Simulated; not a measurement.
The numbers below are computed, except where a source is named.
Task: Coherent X-ray form factor from a spherical all-electron density. Code: a radial shooting solver on a logarithmic mesh with Libxc functionals. Model: Dirac Kohn-Sham, LDA (Slater exchange, Perdew-Wang correlation), spin-unpolarised, spherical densities, finite nucleus; Fermi nuclear charge, rms radius of each element as measured or else 0.836 A^(1/3) + 0.57 fm.

sin(theta)/lambda (1/angstrom),f0 (electrons)
0.05,86.210
0.1,83.977
0.15,80.660
0.2,76.719
0.25,72.581
0.3,68.554
0.4,61.383
0.5,55.421
0.6,50.325
0.8,41.913
1,35.428
1.25,29.220
1.5,24.345
2,17.742

The species is in the configuration that NIST lists as its ground one. Which atom or ion scatters so?

Result: The uranium ion U5+, [Rn] 5f1. Extrapolating in s^2 from the first two rows gives f0(0) = 87.0, near the electron count 87; among species with that count, the fall with angle is slower the higher Z, and the table is that of Z = 92; from so few rows the species is fixed only to a neighbour or two.

Run time: the run behind this took 0.24 s of wall time on one thread (processor not recorded).
